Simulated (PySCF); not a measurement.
Choosing a molecule for a target property.

Each SMILES stands for a single optimised conformer of the isolated species, non-relativistic unless stated. Electronic properties by PySCF.

Dipoles, sizes and rotational constants follow the conformer. The torsions of the flexible species, by atom-mapped SMILES:
- `[CH3:1][CH:2]([CH3:3])[n+:4]1[cH:5][cH:6][nH:7][cH:8]1`: C1–C2–N4–C5 118°
- `[CH3:1][S:2]/[CH:3]=[CH:4]\[S:5][SiH3:6]`: C1–S2–C3–C4 155°, C3–C4–S5–Si6 -35°

Question: Wanted: lowest triplet excitation (Tamm–Dancoff) above 5 eV (TDA PBE0/def2-SVPD) and HOMO–LUMO gap above 5.3 eV (PBE0/def2-SVPD), at GFN2-xTB geometries. Which candidate meets both?
A. `CC#CC(C#N)C#N`
B. `CS/C=C\S[SiH3]`
C. `CC(C)[n+]1cc[nH]c1`
D. `N#Cc1ccc[s+]c1`

Answer: A. Computed values:
```csv
species,lowest triplet excitation (Tamm–Dancoff),HOMO–LUMO gap
N#Cc1ccc[s+]c1,3.18 eV,5.03 eV
CS/C=C\S[SiH3],3.42 eV,5.61 eV
CC(C)[n+]1cc[nH]c1,4.50 eV,7.10 eV
CC#CC(C#N)C#N,5.34 eV,8.17 eV
```

Question: Wanted: lowest singlet excitation between 4.4 eV and 6.4 eV (TDDFT PBE0/def2-SVPD) and electronic spatial extent ⟨r²⟩ about the centre of nuclear charge below 1200 bohr² (PBE0/def2-SVPD), at GFN2-xTB geometries. Which candidate meets both?
A. `CC#CC(C#N)C#N`
B. `N#Cc1ccc[s+]c1`
C. `CC(C)[n+]1cc[nH]c1`
D. `CS/C=C\S[SiH3]`

Answer: C. Computed values:
```csv
species,lowest singlet excitation,electronic spatial extent ⟨r²⟩ about the centre of nuclear charge
N#Cc1ccc[s+]c1,4.27 eV,1070 bohr²
CS/C=C\S[SiH3],4.59 eV,1284 bohr²
CC(C)[n+]1cc[nH]c1,6.35 eV,975 bohr²
CC#CC(C#N)C#N,6.49 eV,1150 bohr²
```

Run times: 4 timed runs behind this (TDDFT PBE0/def2-SVPD; inputs of 12 to 19 atoms) took 42 to 71 s of wall time each, on one thread of Arm Neoverse N1 or Intel Xeon Platinum 8488C (where recorded). Some hosts were shared with other jobs.
